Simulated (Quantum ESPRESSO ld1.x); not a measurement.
The numbers below are computed, except where a source is named.
Pu LV, 40 electrons, occupied as [Kr] 4d4. Level of theory: scalar-relativistic Kohn-Sham, LDA (Slater exchange, Perdew-Zunger correlation), spin-polarised, spherical densities, point nucleus; open shells are filled with parallel spins first (ld1.x of Quantum ESPRESSO 7.5).

Normalised radial functions P(r) = r R(r), r in bohr:

r,4p up,4p down
0.001287,0.0204,0.0203
0.001663,0.0305,0.0305
0.002131,0.0451,0.0451
0.002752,0.0673,0.0672
0.003527,0.0986,0.0985
0.004556,0.1451,0.1450
0.005838,0.2087,0.2086
0.007542,0.2990,0.2987
0.009665,0.4143,0.4139
0.01248,0.5619,0.5615
0.016,0.7232,0.7226
0.02067,0.8805,0.8797
0.02648,0.9717,0.9708
0.03421,0.9212,0.9202
0.04384,0.6458,0.6449
0.05663,0.0860,0.0854
0.07256,-0.6313,-0.6313
0.09373,-1.2465,-1.2457
0.1201,-1.2915,-1.2897
0.1552,-0.4817,-0.4790
0.1988,0.8706,0.8731
0.2568,1.9918,1.9916
0.3291,2.0825,2.0812
0.4252,1.2996,1.3008
0.5448,0.4919,0.4942
0.7038,0.0966,0.0977
0.9019,0.0095,0.0097
1.165,0.0003,0.0003
1.493,0.0000,0.0000

4p up: eigenvalue -3590.1 eV, 2 radial nodes at r = 0.0584, 0.170 bohr, <r> = 0.300 bohr, 90 % of the charge inside 0.429 bohr. 4p down: eigenvalue -3576.2 eV, 2 radial nodes at r = 0.0584, 0.170 bohr, <r> = 0.301 bohr, 90 % of the charge inside 0.429 bohr.

Timing: the run behind this took 0.87 s of wall time on one thread (processor not recorded).
